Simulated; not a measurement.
All-electron atom: Bk70+ in [Ar] 3d9.

All-electron calculation, scalar-relativistic Kohn-Sham, LDA (Slater exchange, VWN5 correlation), spin-polarised, spherical densities, finite nucleus; open shells are filled with parallel spins first (spin-orbit coupling, left out, can overturn this in heavy ions); Fermi nuclear charge, rms radius 5.82 fm (estimated from 0.836 A^(1/3) + 0.57 fm). Program: a radial shooting solver on a logarithmic mesh with Libxc functionals.

Energy parts (eV):
| part | energy |
|---|---|
| total | -741582.91 |
| kinetic | 913678.35 |
| electron-nucleus | -1746959.54 |
| Hartree | 100260.10 |
| exchange-correlation | -8561.82 |

Orbitals (lengths in bohr, moments of r in powers of bohr):
orbital,occ.,eigenvalue (eV),<r^2>,<r^4>
1s up,1,-136884.1,0.0002249,1.472e-07
1s down,1,-136883.9,0.0002249,1.472e-07
2s up,1,-30002.21,0.003317,0.00001936
2s down,1,-29996.70,0.003316,0.00001935
2p up,3,-25355.01,0.003044,0.00001849
2p down,3,-25350.08,0.003043,0.00001848
3s up,1,-10971.70,0.02038,0.0006190
3s down,1,-10964.90,0.02039,0.0006196
3p up,3,-9673.533,0.02190,0.0007371
3p down,3,-9667.036,0.02191,0.0007379
3d up,5,-8704.502,0.01792,0.0005411
3d down,4,-8696.615,0.01794,0.0005421

The highest occupied level is 3d down at -8696.6 eV. Spin moment in Bohr magnetons: 1. The electron density at the nucleus is 1.041e+07 e/bohr^3 (large components only). The density falls to 0.001 e/bohr^3 at r = 0.48 bohr.

Run time: the run behind this took 0.14 s of wall time on one thread (processor not recorded).
